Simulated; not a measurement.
Reactions of C2H7NSi (`CN=C[SiH3]`).

Gas-phase electronic energies from the program, PBE0-D4/def2-TZVP geometries. CCSD(T)/CBS is the MP2 limit (def2-TZVPP, def2-QZVPP) plus CCSD(T) − MP2 in def2-TZVPP, frozen cores. This one scheme is used for every species. Double bonds are as drawn, so ΔE can hold a change between cis and trans. For Ge outer-core shells are correlated without core-valence functions, which leaves a few kJ/mol of doubt a bond. Scalar relativity is left out up to krypton. Each species was taken in one conformer, which may not be the lowest.

| reaction | MP2/CBS(def2) (kJ/mol) | HF/CBS(def2) (kJ/mol) | CCSD(T)/CBS(def2) (kJ/mol) |
| --- | --- | --- | --- |
| `C/N=C\[SiH3]` + `OB(O)[SiH3]` → `OB([SiH3])O[SiH3]` + `C=NC` | -122 | -142 | -119 |
| `C/N=C\[SiH3]` + `O[Si](O)(F)O[SiH3]` → `O[Si](F)(O[SiH3])O[SiH3]` + `C=NC` | -125 | -154 | -123 |
| `C/N=C\[SiH3]` + H₂S → `C/N=C/S` + SiH₄ | 2 | 1 | 7 |
| `C/N=C\[SiH3]` + `[F][AlH][SH]` → `[F][AlH][S][SiH3]` + `C=NC` | -86 | -86 | -80 |
| `C/N=C\[SiH3]` + `NC(N)=CO` → `NC(N)=C[SiH3]` + `C/N=C/O` | -129 | -132 | -118 |
| `C/N=C\[SiH3]` → `C=N[SiH2]C` | -122 | -126 | -114 |
| `C/N=C\[SiH3]` + `NC=O` → `O=CN[SiH3]` + `C=NC` | -74 | -84 | -71 |
| `C/N=C\[SiH3]` + `NCF` → `CNCF` + `N=C[SiH3]` | 12 | 2 | 10 |
| `C/N=C\[SiH3]` + `S[CH2][GeH3]` → `[SiH3]S[CH2][GeH3]` + `C=NC` | -81 | -80 | -75 |
| `C/N=C\[SiH3]` + `CBN` → `CBN[SiH3]` + `C=NC` | -60 | -72 | -57 |

Largest T1 diagnostic: 0.016, for `NC=O`.

Wall times of runs on species here (3 to 14 atoms): PBE0-D4/def2-TZVPP single point (24 runs), 0.25 to 4.7 s each on 2 to 4 threads, plus one NVIDIA H100 GPU for one of the runs; PBE0-D4/def2-TZVP vibrational analysis (20 runs), 2.9 s to 3.5 min each on 2 to 4 threads. They ran on various AMD EPYC, Arm Neoverse and Intel Xeon processors (where recorded). Some hosts and some GPUs were shared, and the program was a development build.
